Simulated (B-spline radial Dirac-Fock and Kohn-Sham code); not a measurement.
X-ray scattering factor of Ra⁴²⁺

System: Ra⁴²⁺, [Kr] 4d10.

Level of theory: configuration-average Dirac-Fock orbitals; a radial B-spline solver. f₀ is the Fourier transform of the spherical electron density, S the Waller-Hartree incoherent function, and s = sin θ/λ. The electron scattering factor follows from the Mott-Bethe formula f_e = 0.023934 Å⁻¹·(Z − f₀)/s².

```
s (Å⁻¹)      f₀       S  f_e (Å)
      0  46.000   0.000        –
   0.05  45.948   0.043  402.593
    0.1  45.791   0.170  101.024
   0.15  45.531   0.380   45.176
    0.2  45.172   0.668   25.626
   0.25  44.716   1.030   16.575
    0.3  44.169   1.460   11.656
   0.35  43.537   1.951    8.687
    0.4  42.825   2.495    6.758
   0.45  42.040   3.086    5.432
    0.5  41.191   3.714    4.481
    0.6  39.332   5.054    3.236
    0.7  37.313   6.460    2.476
    0.8  35.202   7.887    1.974
    0.9  33.062   9.300    1.623
      1  30.950  10.681    1.365
    1.1  28.913  12.017    1.169
    1.2  26.991  13.307    1.014
    1.4  23.584  15.753    0.787
    1.6  20.824  18.037    0.628
    1.8  18.674  20.163    0.512
      2  17.022  22.117    0.425
    2.5  14.176  26.168    0.283
      3  11.979  29.156    0.202
    3.5   9.943  31.444    0.153
      4   8.181  33.303    0.119
      5   5.890  36.203    0.079
      6   4.823  38.357    0.055
```

f₀ starts at the number of electrons, 46, and has fallen to half at s ≈ 1.44 Å⁻¹. The sum of ⟨r²⟩ over the electrons is 2.850 bohr². For an ion f_e diverges as s goes to zero, because of the net charge.

Values without a named source are computed, but for edge energies of neutral atoms, which are taken from tables.
